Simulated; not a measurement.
Effect of the nuclear size on neutral rutherfordium, [Rn] 5f14 6d2 7s2. All-electron calculation, Dirac Kohn-Sham, relativistic LDA (MacDonald-Vosko exchange, VWN5 correlation), spin-unpolarised, spherical densities, finite nucleus; open shells are shared between the two j in proportion to 2j + 1; Fermi nuclear charge, rms radius 5.95 fm. Program: a radial shooting solver on a logarithmic mesh with Libxc functionals. The rms radius is varied about that value; shifts are against it.

rms radius (fm)  total energy shift (eV)  density at nucleus (e/bohr^3)  1s1/2 shift (meV)  2s1/2 shift (meV)  6s1/2 shift (meV)  6p1/2 shift (meV)  7s1/2 shift (meV)  7p1/2 (empty) shift (meV)  6d5/2 shift (meV)
5.1733                              -289                      1.873e+07            -106000             -20500              -77.8              -3.63              -5.67                      0.988               3.09
5.6913                             -98.0                      1.742e+07             -36100              -6950              -26.4              -1.24              -1.92                      0.335               1.05
5.9532                                 0                      1.683e+07              0.000              0.000              0.000              0.000              0.000                      0.000              0.000
6.4949                               206                      1.575e+07              75800              14600               55.4               2.63               4.04                     -0.703              -2.21
6.9057                               365                      1.503e+07             134000              25900               98.1               4.67               7.15                      -1.25              -3.91

Slopes of the eigenvalues against <r^2> in GHz/fm^2, as finite differences over the two radii next to the reference (eigenvalue slopes, not the field-shift constants of lines): 1s1/2 2760000, 2s1/2 532000, 6s1/2 2020, 6p1/2 95.4, 7s1/2 147, 7p1/2 (empty) -25.6, 6d5/2 -80.5.

Timing: 5 timed runs behind this took 0.18 to 0.19 s of wall time each (median 0.19 s), on one thread (processor not recorded).
